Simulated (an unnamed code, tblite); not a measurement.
Spin states of MoCp2(C2H4) (C12H14Mo), formally d⁴, each relaxed with PBE-D4/def2-SVP in the unnamed code. Electronic energies in the gas phase.

In the def2 sets Mo takes a core potential, while STO-3G treats all electrons; there is no spin–orbit coupling. The xTB rows come from tblite. Correlated methods freeze 12 core orbitals; core or outer-core shells of Mo are correlated, in sets that lack core-valence functions. Single mean-field runs in def2-TZVP are fitted with def2-universal-jkfit.

Singlet geometry (C2 within 0.1 Å):

```xyz
27

Mo    0.009   -0.028   -0.027
C     0.270   -2.256   -0.203
C    -1.043   -2.016    0.358
C    -0.825   -1.429    1.643
C     0.587   -1.290    1.863
C     1.280   -1.782    0.719
H     0.466   -2.779   -1.144
H    -2.007   -2.329   -0.059
H    -1.611   -1.132    2.345
H     1.058   -0.870    2.757
H     2.367   -1.869    0.607
C     0.721    1.784   -1.314
C    -0.667    1.566   -1.609
C    -0.822    0.254   -2.144
C     0.503   -0.326   -2.202
C     1.463    0.614   -1.663
H     1.145    2.700   -0.888
H    -1.477    2.284   -1.445
H    -1.751   -0.187   -2.524
H     0.751   -1.294   -2.647
H     2.553    0.505   -1.638
C    -1.155    1.420    1.252
C     0.255    1.576    1.539
H    -1.678    2.216    0.701
H    -1.810    0.960    2.008
H     0.643    1.223    2.507
H     0.774    2.488    1.207
```

Triplet geometry:

```xyz
27

Mo   -0.083    0.135    0.128
C    -0.344   -2.317   -0.872
C    -1.476   -1.792   -0.147
C    -1.083   -1.623    1.220
C     0.317   -1.910    1.304
C     0.750   -2.387    0.013
H    -0.328   -2.559   -1.942
H    -2.491   -1.657   -0.542
H    -1.737   -1.334    2.051
H     0.922   -1.882    2.220
H     1.772   -2.695   -0.243
C     0.729    2.156   -0.672
C     0.057    1.542   -1.776
C     0.855    0.423   -2.207
C     1.972    0.318   -1.348
C     1.883    1.369   -0.366
H     0.404    3.059   -0.140
H    -0.862    1.905   -2.252
H     0.612   -0.253   -3.037
H     2.751   -0.453   -1.391
H     2.609    1.577    0.430
C    -1.662    1.311    0.988
C    -0.529    1.237    1.916
H    -1.875    2.276    0.492
H    -2.591    0.768    1.242
H    -0.640    0.639    2.840
H     0.071    2.149    2.091
```

Run but left out: MP2/def2-TZVP (triplet: ⟨S²⟩ 2.16, where a pure state has 2.00).

Only these spin states were relaxed. A quintet, which d4 allows, wasn't run and may lie lower.

```json
{"level": "GFN1-xTB", "triplet − singlet (kcal/mol)": "35.7", "lowest of these": "singlet", "remarks": "–"}
{"level": "GFN2-xTB", "triplet − singlet (kcal/mol)": "23.5", "lowest of these": "singlet", "remarks": "–"}
{"level": "HF/STO-3G", "triplet − singlet (kcal/mol)": "-15.3", "lowest of these": "triplet", "remarks": "spin-contaminated (⟨S²⟩ 2.23) (triplet)"}
{"level": "HF/def2-TZVP", "triplet − singlet (kcal/mol)": "-13.9", "lowest of these": "triplet", "remarks": "spin-contaminated (⟨S²⟩ 2.16) (triplet), test for broken spin undecided (singlet)"}
{"level": "PBE-D4/def2-TZVP", "triplet − singlet (kcal/mol)": "26.5", "lowest of these": "singlet", "remarks": "–"}
{"level": "r2SCAN-D4/def2-TZVP", "triplet − singlet (kcal/mol)": "20.2", "lowest of these": "singlet", "remarks": "–"}
{"level": "PBE0-D4/def2-TZVP", "triplet − singlet (kcal/mol)": "22.4", "lowest of these": "singlet", "remarks": "–"}
{"level": "ωB97M-V/def2-TZVP", "triplet − singlet (kcal/mol)": "21.6", "lowest of these": "singlet", "remarks": "–"}
{"level": "B2PLYP/def2-TZVP", "triplet − singlet (kcal/mol)": "27.2", "lowest of these": "singlet", "remarks": "test for broken spin undecided (singlet)"}
{"level": "PBE-QIDH/def2-TZVP", "triplet − singlet (kcal/mol)": "30.4", "lowest of these": "singlet", "remarks": "test for broken spin undecided (singlet)"}
{"level": "RPA@PBE/def2-TZVP", "triplet − singlet (kcal/mol)": "26.2", "lowest of these": "singlet", "remarks": "–"}
```

```csv
state,donor atoms,mean metal–ligand distance (Å),range (Å),Mulliken spin on the metal (PBE0)
singlet,12,2.293,2.25–2.34,0
triplet,12,2.403,2.15–2.66,2.01
```

⟨S²⟩ at PBE0-D4/def2-TZVP: singlet 0.00 (pure 0.00), triplet 2.02 (pure 2.00).

Change of the triplet − singlet gap on mixing in exact exchange, in kcal/mol: PBE to PBE0 (25 % exact exchange) -4.1.

The xTB methods have no spin-polarisation term.

Cost: timed runs behind this (inputs of 27 atoms), on AMD EPYC 7R13. Among them: MP2/def2-TZVP single point in the unnamed code (2 runs), 3.5 to 4.9 s each on one NVIDIA H100 GPU, with 2 threads; r2SCAN-D4/def2-TZVP single point in the unnamed code (2 runs), 3.6 to 4.9 s each on one NVIDIA H100 GPU, with 2 threads; PBE0-D4/def2-TZVP single point in the unnamed code (2 runs), 3.9 to 5.5 s each on one NVIDIA H100 GPU, with 2 threads; wB97M-V/def2-TZVP single point in the unnamed code (2 runs), 5.5 to 9 s each on one NVIDIA H100 GPU, with 2 threads; PBE-D4/def2-SVP relaxation in the unnamed code (2 runs), 41 to 58 s each on one NVIDIA H100 GPU, with 2 threads. The times give a sense of scale, and aren't a controlled comparison. The hosts and some GPUs were shared with other jobs. The unnamed code was a development build.
